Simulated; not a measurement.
Reactions of C₃H₉FSi, SMILES `CC[SiH](C)F`.

Isolated molecules relaxed with PBE0-D4/def2-TZVP; ΔE leaves out vibrations. CCSD(T)/CBS adds triple-zeta CCSD(T) − MP2 to the extrapolated MP2 energy (def2 sets, frozen cores). This one scheme is used for every species, atoms too. For atomizations the MP2-based limit and the directly extrapolated one differ by several kJ/mol either way, and by 10 to 25 for some Ge, Se and Sn compounds, so smaller differences from it don't rank the levels. DFT in def2-TZVPP. No spin–orbit coupling; open shells (•) take unrestricted orbitals. Spin–orbit coupling would lower the free atoms: a little for C, F, Si. For Br outer-core shells are correlated without core-valence functions, so the limit isn't a true one: a few kJ/mol of doubt a bond, and 10 to 20 or more in all where bonds break to atoms. Scalar relativity is left out up to krypton. Each species was taken in one conformer, which may not be the lowest.

```tsv
reaction	ωB97X-V (kJ/mol)	PBE0-D4 (kJ/mol)	ωB97M-V (kJ/mol)	MP2/CBS(def2) (kJ/mol)
`CC[SiH](C)F` → 3 C• + F• + 9 H• + Si•	5391	5378	5393	5436
`CC[SiH](C)F` → `C[SiH2]F` + `C=C`	157	165	152	157
`CC[SiH](C)F` → `CC` + `C[Si]F`	203	202	187	211
`CC[SiH](C)F` → `CF` + `CC[SiH]`	480	476	471	505
`CC[SiH](C)F` → `[CH3]`• + `[CH2][SiH](C)F`•	393	383	392	409
`CC[SiH](C)F` + HBr → `CC[SiH](F)Br` + CH₄	-103	-105	-104	-112
`CC[SiH](C)F` + H₂O → `C[SiH](O)F` + `CC`	-117	-110	-117	-114
`CC[SiH](C)F` → `CCF` + `C[SiH]`	450	448	442	479
`CC[SiH](C)F` + `O[Si]1(Cl)CO1` → `CO[Si]1(Cl)CO1` + `CC[SiH2]F`	101	106	107	113
`CC[SiH](C)F` → `CC[SiH2]F` + `[CH2]` (triplet)	496	485	491	500
```

Question: Give the CCSD(T)/CBS values in the same order. (An estimate is asked.)

Answer: The calculation gave: 5387, 145, 195, 478, 389, -106, -114, 451, 107, 486 kJ/mol.

Largest T1 diagnostic: 0.014, for `C[Si]F`.

Wall times of runs on species here (2 to 14 atoms): PBE0-D4/def2-TZVPP single point (20 runs), 0.2 to 6.5 s each on 2 to 4 threads; PBE0-D4/def2-TZVP vibrational analysis (18 runs), 0.8 s to 2.3 min each on 2 to 4 threads, plus one NVIDIA H100 GPU for one of the runs. They ran on various AMD EPYC and Arm Neoverse processors (where recorded). Some hosts and some GPUs were shared with other jobs. The program was a development build.
